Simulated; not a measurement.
Neutral fermium inside a hard spherical wall (all orbitals vanish at R), configuration held at [Rn] 5f12 7s2 and not refilled when levels cross. Method: scalar-relativistic Kohn-Sham, PBE, spin-polarised, spherical densities, finite nucleus; open shells are filled with parallel spins first (spin-orbit coupling, left out, can overturn this in heavy ions); Fermi nuclear charge, rms radius 5.89 fm (estimated from 0.836 A^(1/3) + 0.57 fm); computed with a radial shooting solver on a logarithmic mesh with Libxc functionals. Eigenvalues in eV for spin up, with the zero of energy where the potential of the charges vanishes at infinity; a dash marks a level that is unbound or too diffuse for the functional's potential to be trusted. A positive occupied level is held by the wall or, in an anion where self-interaction has pushed it up, behind a barrier. The pressure on the wall is -dE/dV.

R (bohr)  E (hartree)  kinetic (hartree)    e(6s)    e(6p)   e(5f)   e(7s)  e(7p, empty)  e(6d, empty)  pressure (GPa)
free      -34692.7563          42386.829  -60.286  -25.268  -5.544  -4.077        -0.845        -0.566               0
10        -34692.7547          42386.847  -60.172  -25.155  -5.433  -3.984        -0.421        -0.388          0.0394
8         -34692.7442          42386.927  -59.781  -24.770  -5.047  -3.617         0.519         0.078           0.434
7         -34692.7241          42387.051  -59.295  -24.296  -4.569  -3.081         1.683         0.649            1.50
5         -34692.5153          42388.056  -56.783  -21.924  -2.060   0.880         9.122         3.890            24.2
4         -34691.9848          42390.428  -53.213  -18.639   1.658   8.643        22.002         8.955             144
3.5       -34691.2315          42393.780  -49.528  -15.125   5.669  17.961        36.148        14.444             423
2.5       -34684.4820          42421.772  -29.303    7.408  28.685  80.233        118.80        48.139            6080
2         -34668.6647          42481.009    3.434   49.011  62.822  189.09        250.11        106.82           32900
1.5       -34604.0142          42705.511   116.31   194.93  154.47  516.57        623.41        293.34          271000

Timing: 10 timed runs behind this needed 0.32 to 0.39 s of wall time each (median 0.34 s), on one thread (processor not recorded).
